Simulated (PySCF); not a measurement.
Cu(PH3)(OMe), CH6CuOP (singlet state).
Bonds: Cu1–P2, Cu1–O6, O6–C7. Hydrogens: H3, H4, H5 on P2; H8, H9, H10 on C7.

Computed by this run: PySCF 2.14.0, PBE0-D3(BJ)/def2-SVP geometry optimisation, gas phase; density fitting, grid level 1; the optimiser is geomeTRIC in internal coordinates, started from a GFN2-xTB structure with every atom displaced at random (about 0.03 Å).

Step 0: E = -57085.7588 eV
```
atom  x, y, z in Å  |  force x, y, z in eV/Å
Cu1     0.0835   -0.6093    0.2168   -0.204   0.316  -0.214
P2      0.0344   -0.6377    2.3428    0.214  -0.849  -1.640
H3      0.8972    0.1162    3.0513    1.326   1.282   0.764
H4      0.3778   -1.7955    3.0230   -0.051  -0.843   0.396
H5     -1.0555   -0.2696    3.0685   -1.365   0.239   0.676
O6     -0.0088   -0.4390   -1.5496    0.142  -0.926   0.580
C7     -0.0254    0.6464   -2.3683   -0.789   0.146   2.448
H8     -0.9314    1.2532   -2.2370   -0.523   0.439  -0.032
H9     -0.0378    0.3312   -3.3566    0.235  -0.564  -2.813
H10     0.7907    1.3274   -2.1863    1.014   0.759  -0.164
```

Step 1: E = -57086.0751 eV
```
atom  x, y, z in Å  |  force x, y, z in eV/Å
Cu1     0.0689   -0.5877    0.2358   -0.124   0.244  -0.063
P2      0.0598   -0.6488    2.3702    0.149  -0.141   0.276
H3      0.9712    0.1797    3.0877   -0.075  -0.047  -0.081
H4      0.3523   -1.8660    3.0523   -0.030   0.076  -0.023
H5     -1.1109   -0.3071    3.1035    0.027  -0.004  -0.081
O6     -0.0183   -0.4458   -1.5321    0.022   0.120  -0.291
C7     -0.0402    0.6455   -2.3737   -0.140  -0.164   0.453
H8     -0.9561    1.2802   -2.2756    0.036  -0.083   0.003
H9     -0.0140    0.3264   -3.4341    0.056  -0.007  -0.119
H10     0.8120    1.3468   -2.2296    0.080   0.005  -0.072
```

Problem. Estimate the geometry and energy of step 2. (The exact step hangs on the optimiser's Hessian estimate; all steps are aligned on step 1, rigid shifts and turns removed.)

Solution. E = -57086.0853 eV, largest force 0.179 eV/Å
```
atom  x, y, z in Å  |  force x, y, z in eV/Å
Cu1     0.0567   -0.5631    0.2377   -0.080   0.159  -0.021
P2      0.0650   -0.6529    2.3755    0.067  -0.076   0.140
H3      0.9729    0.1768    3.0902   -0.033  -0.030  -0.034
H4      0.3510   -1.8713    3.0522   -0.004   0.035  -0.009
H5     -1.1079   -0.3108    3.1022    0.012   0.000  -0.041
O6     -0.0209   -0.4411   -1.5325    0.040  -0.036  -0.116
C7     -0.0414    0.6442   -2.3711   -0.040  -0.070   0.137
H8     -0.9601    1.2722   -2.2777    0.021  -0.007  -0.015
H9     -0.0057    0.3235   -3.4354    0.008   0.021  -0.017
H10     0.8152    1.3458   -2.2368    0.009   0.004  -0.023
```

The energy changes by -0.0103 eV. The first-order estimate −F·Δx gives -0.0139 eV and the mean of the old and new forces, exact on a quadratic surface, -0.0102 eV. The step makes an angle of 59° with the force vector and moves no atom by more than 0.027 Å.

What follows is the cost of the whole optimisation. On one thread, Arm Neoverse V1 (aarch64), shared host with 32 logical CPUs at a one-minute load of 25, this took 36 s of wall time and 0.43 GiB of memory at its peak.
